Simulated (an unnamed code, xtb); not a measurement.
One start relaxed at several levels (xtb for GFN2-xTB, else the unnamed code in def2-TZVP; the unnamed code runs restricted): [Li(OH2)4]+, reference geometry (rough xTB geometry).

```xyz
13

Li    -0.0099    -0.0658     0.0153
O     -0.0352     0.2700    -1.8371
H     -0.7758     0.3075    -2.4465
H      0.7340     0.5072    -2.3615
O      0.1792     1.4599     1.0818
H     -0.4838     2.1509     1.1441
H      0.9360     1.7883     1.5714
O     -1.7265    -0.7135     0.4533
H     -2.5052    -0.8257    -0.0962
H     -1.9713    -1.0613     1.3123
O      1.5747    -1.0482     0.3287
H      1.9391    -1.3288     1.1713
H      2.1446    -1.4403    -0.3369
```
Charge +1, spin multiplicity 1.

Saddle points are followed down their imaginary modes. Bonds are judged by distance (1.2 times the sum of covalent radii, 1.32 for bridging hydrogen, 1.5 where pieces are held stiffly; atoms across a flat four-ring of two O, N, S or halogen bridges, and doubly bridged s-block atoms, are not joined).

| level | first stationary point | lowering from it (kcal/mol) | final structure | point group | Li–O bonds (Å) | O–H bonds (Å) | lowest mode (cm⁻¹) | rough cost (core-s, shared machine) |
|---|---|---|---|---|---|---|---|---|
| GFN2-xTB | probably a shallow saddle point (56i cm⁻¹; another run reaches a lower structure with the same bonds) | 0.0 | same bonds, tetrahedral | S4 | 1.876 to 1.877 | 0.960 | 56 | - |
| PBE0-D3(BJ) | minimum | 0.0 | same bonds, tetrahedral | C1 as relaxed, but nearly symmetric (dipole 0.02 D) | 1.942 | 0.961 | 34 | 500 |
